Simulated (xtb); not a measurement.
xtb input (GFN2-xTB):

```bash
xtb mol.xyz --gfn 2 --sp --chrg 0 --uhf 1
```
mol.xyz:
```
4

C     -0.62794851     0.14455976     0.02211786
N      0.49295516    -0.32648534    -0.03155171
H     -1.02369726     1.16622664     0.09804423
H      1.34070217     0.25181215    -0.00988943
```

End of the output:

```
         :::::::::::::::::::::::::::::::::::::::::::::::::::::
         ::                     SUMMARY                     ::
         :::::::::::::::::::::::::::::::::::::::::::::::::::::
         :: total energy              -5.944634607456 Eh    ::
         :: gradient norm              0.019420188417 Eh/a0 ::
         :: HOMO-LUMO gap              2.388191238473 eV    ::
         ::.................................................::
         :: SCC energy                -6.038157690450 Eh    ::
         :: -> isotropic ES            0.004614774068 Eh    ::
         :: -> anisotropic ES          0.002077673750 Eh    ::
         :: -> anisotropic XC          0.010834480088 Eh    ::
         :: -> dispersion             -0.000743220916 Eh    ::
         :: repulsion energy           0.093523082994 Eh    ::
         :: add. restraining           0.000000000000 Eh    ::
         :: total charge               0.000000000000 e     ::
         :::::::::::::::::::::::::::::::::::::::::::::::::::::

           -------------------------------------------------
          |                Property Printout                |
           -------------------------------------------------

    * Orbital Energies and Occupations

         #    Occupation            Energy/Eh            Energy/eV
      -------------------------------------------------------------
         1        2.0000           -0.6413958             -17.4533
         2        2.0000           -0.5627316             -15.3127
         3        2.0000           -0.5310869             -14.4516
         4        2.0000           -0.4774496             -12.9921
         5        2.0000           -0.4356079             -11.8535
         6        1.0000           -0.3223014              -8.7703 (HOMO)
         7                         -0.2345370              -6.3821 (LUMO)
         8                          0.1081050               2.9417
         9                          0.1771337               4.8201
        10                          0.6987599              19.0142
      -------------------------------------------------------------
                  HL-Gap            0.0877644 Eh            2.3882 eV
             Fermi-level           -0.3286869 Eh           -8.9440 eV

     #   Z          covCN         q      C6AA      α(0)
     1   6 C        1.834    -0.014    31.535     9.072
     2   7 N        1.770    -0.200    26.145     7.571
     3   1 H        0.923     0.050     2.316     2.380
     4   1 H        0.859     0.164     1.309     1.792

 Mol. C6AA /au·bohr⁶  :        178.972143
 Mol. C8AA /au·bohr⁸  :       4020.634493
 Mol. α(0) /au        :         20.815981

Wiberg/Mayer (AO) data.
largest (>0.10) Wiberg bond orders for each atom
Note: The following floating-point exceptions are signalling: IEEE_DENORMAL
normal termination of xtb

 ---------------------------------------------------------------------------
     #   Z sym  total        # sym  WBO       # sym  WBO       # sym  WBO
 ---------------------------------------------------------------------------
     1   6 C    3.365 --     2 N    2.349     3 H    0.955
     2   7 N    3.274 --     1 C    2.349     4 H    0.896
     3   1 H    0.992 --     1 C    0.955
     4   1 H    0.964 --     2 N    0.896
 ---------------------------------------------------------------------------

Topologies differ in total number of bonds
Writing topology from bond orders to xtbtopo.mol

molecular dipole:
                 x           y           z       tot (Debye)
 q only:        0.148       0.309       0.018
   full:        0.239       0.763       0.046       2.036
molecular quadrupole (traceless):
                xx          xy          yy          xz          yz          zz
 q only:        0.946       0.155      -0.320      -0.021       0.017      -0.625
  q+dip:        1.369      -0.069       0.091      -0.061       0.105      -1.460
   full:        0.778       0.357      -0.343      -0.000      -0.001      -0.435

           -------------------------------------------------
          | TOTAL ENERGY               -5.944634607456 Eh   |
          | GRADIENT NORM               0.019420188417 Eh/α |
          | HOMO-LUMO GAP               2.388191238473 eV   |
           -------------------------------------------------

------------------------------------------------------------------------
------------------------------------------------------------------------
 total:
 SCF:
```
